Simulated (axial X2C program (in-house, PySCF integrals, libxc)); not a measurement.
Spin–orbit effects down a group: molecules with Be (ions), HF

Calculated with an in-house relativistic program for diatomic molecules, spin-free (one-electron X2C) or two-component (2c: spin–orbit coupling with atomic mean-field Coulomb and Gaunt terms, which also bring small scalar terms), in Dyall basis sets with cores contracted in-house; open shells are unrestricted.

Basis sets: At dyall-acv3z, Be dyall-av3z, Br dyall-acv3z, Cl dyall-av3z, F dyall-av3z, I dyall-acv3z.

```tsv
molecule	spin-free state	Re (Å)	ωe (cm⁻¹)	De (eV)	2c state	Re 2c (Å)	ωe 2c (cm⁻¹)	De 2c (eV)
BeF⁻	M_S = 0, Λ = 0	1.392	1132.0	3.80	Ω = 0	1.392	1132.0	3.80
BeCl⁻	M_S = 0, Λ = 0	1.937	578.8	1.38	Ω = 0	1.938	578.7	1.38
BeBr⁻	M_S = 0, Λ = 0	2.152	421.9	0.92	Ω = 0	2.153	421.4	0.92
BeI⁻	M_S = 0, Λ = 0	2.555	243.2	0.44	Ω = 0	2.560	241.0	0.44
BeAt⁻	M_S = 0, Λ = 0	2.715	199.7	0.36	Ω = 0	2.763	186.1	0.35
```

Fragments in 2c: F- + Be, Cl- + Be, Br- + Be, I- + Be, At- + Be. Each entry is the lowest single determinant of a limited PBE0 search at one distance. De goes to single-determinant-based atoms at the same level (for ions the charge split of lowest energy) and is withheld (n/a) where an atom does not fit its ground term or J level. Main or longest-lived isotopes.

Timing: 10 timed runs behind this (inputs of 2 atoms) needed 1 to 8.3 s of wall time each (median 2.5 s), on one thread of Arm Neoverse V1 or Arm Neoverse V2. The hosts were shared, so the times are rough.
